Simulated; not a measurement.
[Os(CN)6]4- (OsC6N6⁴⁻). Charge -4, multiplicity 3. Geometry PBE-D4/def2-SVP, loosely relaxed; atoms count from 1.

```tsv
atom	x (Å)	y (Å)	z (Å)
Os1	-0.252	-1.451	1.768
C2	0.777	-2.929	0.726
N3	1.364	-3.779	0.129
C4	-1.273	0.038	2.801
N5	-1.862	0.890	3.395
C6	1.347	8.049	-10.359
N7	1.417	7.966	-9.173
C8	-0.465	-2.707	3.354
N9	-0.590	-3.446	4.288
C10	1.387	-0.247	1.664
N11	2.357	0.455	1.618
C12	-1.679	-1.422	0.316
N13	-2.528	-1.417	-0.529
```

In the def2 sets Os takes a core potential; there is no spin–orbit coupling. A multiply charged anion in the gas phase is held together partly by the finite basis. The highest occupied level of the charge -4 triplet lies above zero (up to 6.37 eV). The electron is either unbound and held by the finite basis, or the level is raised by self-interaction error. The geometry of the charge -4 triplet is only loosely relaxed. In the triplet geometry the species has come apart into loosely held pieces.

Estimate the Mulliken populations from the PBE0/def2-TZVPD orbitals of the program.


| atom | charge (e) | spin (α − β) | d electrons |
| --- | --- | --- | --- |
| Os1 | 0.76 | 1.43 | 6.29 |
| C2 | 0.08 | -0.02 | – |
| N3 | -0.84 | 0.04 | – |
| C4 | 0.08 | -0.02 | – |
| N5 | -0.84 | 0.04 | – |
| C6 | -0.64 | 0.00 | – |
| N7 | -0.36 | 0.00 | – |
| C8 | 0.04 | -0.03 | – |
| N9 | -0.81 | 0.21 | – |
| C10 | 0.04 | -0.03 | – |
| N11 | -0.77 | 0.21 | – |
| C12 | 0.04 | -0.03 | – |
| N13 | -0.77 | 0.21 | – |
Mulliken values depend strongly on the basis. With diffuse functions, as here, like atoms can get unlike values, and bond orders can come out too low or too high.

Where does the spin sit?

Summed by element: Os 1.43, C -0.13, N 0.70, of 2 unpaired in all. Largest on single atoms: Os1 1.43, N9 0.21, N11 0.21.

And the Mayer bond orders between heavy atoms (over 0.3)?

Os1–C2 0.72 (2.08 Å); Os1–C4 0.72 (2.08 Å); Os1–C8 0.96 (2.03 Å); Os1–C10 0.96 (2.04 Å); Os1–C12 0.96 (2.04 Å); C2–N3 1.51 (1.19 Å); C4–N5 1.51 (1.19 Å); C6–N7 2.61 (1.19 Å); C8–N9 1.63 (1.20 Å); C10–N11 1.70 (1.20 Å); C12–N13 1.70 (1.20 Å).
